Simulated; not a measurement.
Reaction (ligand exchange at the Si–C bond): `CBC[SiH2]F` + H₂Se → `F[SiH2][SeH]` + `CBC`

Computed with an electronic-structure code on PBE0-D4/def2-TZVP structures; ΔE is electronic, products minus reactants. CBS: MP2 limit from def2 TZ/QZ plus the TZ coupled-cluster correction, frozen cores. DFT in def2-TZVPP. For Se outer-core shells are correlated without core-valence functions, which leaves a few kJ/mol of doubt a bond. Scalar relativity is left out up to krypton. Each species was taken in one conformer, which may not be the lowest.

CCSD(T)/CBS gives -45.7 kJ/mol.

Question: Another level gave -41.7 kJ/mol. Which?
A. RPA@PBE/def2-TZVPP
B. CCSD/def2-TZVPP
C. PBE-QIDH/def2-TZVPP
D. revPBE/def2-TZVPP

Answer: B. CCSD/def2-TZVPP -41.7, PBE-QIDH -46.7, revPBE -51.4, RPA@PBE/def2-TZVPP -37.5 kJ/mol.

Largest T1 diagnostic among the species: 0.011.

The D4 term adds +4.1 kJ/mol with B3LYP and +2.6 kJ/mol with PBE0; it sums over pairs of atoms, weighted by their polarisabilities, and B3LYP, whose exchange is more repulsive, gets the larger term. Leaving LDA and LC-ωPBE aside and taking each functional with its dispersion term where it has one, the values, not all of them listed here, spread over 4.8 kJ/mol, from B2PLYP to CAM-B3LYP-D4. LDA lies +6.9 kJ/mol from PBE without D4.

CCSD(T)/CBS has its own doubt, a few kJ/mol and more with outer-core shells, so smaller differences from it don't rank the levels.

B3LYP here is the variant with VWN-RPA as its local correlation; programs differ in this.

Wall times of runs on species here (3 to 13 atoms): LC-wPBE/def2-TZVPP single point (2 runs), 0.72 to 3.3 s each; CAM-B3LYP-D4/def2-TZVPP single point (4 runs), 0.98 to 4.2 s each; PBE0-D4/def2-TZVP relaxation (4 runs), 3.7 to 80 s each; PBE0-D4/def2-TZVP vibrational analysis (4 runs), 4.5 s to 3.2 min each. They ran on 2 to 4 threads of AMD EPYC 7R13 or Arm Neoverse V1 (where recorded). Some hosts were shared, and the program was a development build.
